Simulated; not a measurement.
Effect of the nuclear size on the protactinium ion Pa24+, [Kr] 4d10 4f14 5s2 5p5. Method: Dirac Kohn-Sham, BLYP, spin-unpolarised, spherical densities, finite nucleus; open shells are shared between the two j in proportion to 2j + 1; Fermi nuclear charge, rms radius 5.6995 fm; computed with a radial shooting solver on a logarithmic mesh with Libxc functionals. The rms radius is varied about that value; shifts are against it.

| rms radius (fm) | total energy shift (eV) | density at nucleus (e/bohr^3) | 1s1/2 shift (meV) | 2s1/2 shift (meV) | 4p1/2 shift (meV) | 5s1/2 shift (meV) | 5p1/2 shift (meV) | 5p3/2 shift (meV) | 6s1/2 (empty) shift (meV) |
|---|---|---|---|---|---|---|---|---|---|
| 5.0042 | -74.4 | 6.152e+06 | -28900 | -4820 | -17.5 | -87.4 | -3.96 | 5.70 | -35.0 |
| 5.2435 | -49.3 | 5.995e+06 | -19100 | -3190 | -11.6 | -57.9 | -2.63 | 3.77 | -23.2 |
| 5.6995 | 0 | 5.726e+06 | 0.000 | 0.000 | 0.000 | 0.000 | 0.000 | 0.000 | 0.000 |
| 6.0358 | 37.5 | 5.547e+06 | 14600 | 2430 | 8.88 | 44.0 | 2.01 | -2.87 | 17.7 |
| 6.8565 | 133 | 5.168e+06 | 51600 | 8600 | 31.6 | 156 | 7.16 | -10.2 | 62.6 |

Slopes of the eigenvalues against <r^2> in GHz/fm^2, as finite differences over the two radii next to the reference (eigenvalue slopes, not the field-shift constants of lines): 1s1/2 912000, 2s1/2 152000, 4p1/2 555, 5s1/2 2760, 5p1/2 125, 5p3/2 -180, 6s1/2 (empty) 1110.

Time and hardware: 5 timed runs behind this needed 0.16 to 0.24 s of wall time each (median 0.22 s), on one thread (processor not recorded).
